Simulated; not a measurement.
The numbers below are computed, except where a source is named.
Charge is removed step by step from the 5s down level of neutral thorium, starting from [Kr] 4d10 4f14 5s(up 1, down 1) 5p6 5d10 6s2 6p6 6d2 7s2. Code: a radial shooting solver on a logarithmic mesh with Libxc functionals. Model: scalar-relativistic Kohn-Sham, LDA (Slater exchange, Perdew-Wang correlation), spin-polarised, spherical densities, finite nucleus; open shells are filled with parallel spins first (spin-orbit coupling, left out, can overturn this in heavy ions); Fermi nuclear charge, rms radius 5.7848 fm.

removed (e)  E - E(0) (eV)  eigenvalue (eV)  E minus straight line (eV)
0                    0.000          -282.85                       0.000
0.25                71.221          -287.50                      -1.796
0.5                 143.62          -292.28                      -2.414
0.75                217.23          -297.17                      -1.824
1                   292.07          -302.16                       0.000

Removing the whole electron costs 292.07 eV by Delta-SCF, against 282.85 eV from minus the eigenvalue at the starting occupation. Slater's transition state (half an electron removed) gives 292.28 eV. Integrating minus the eigenvalue over the occupation (Janak's theorem) gives 292.35 eV. In this scalar-relativistic scheme the density is built from large components alone, so the theorem holds only approximately. The mean slope of the eigenvalue, de/dn, is 19.3 eV per electron.

Time and hardware: 5 timed runs behind this needed 0.38 to 0.39 s of wall time each (median 0.38 s), on one thread (processor not recorded).
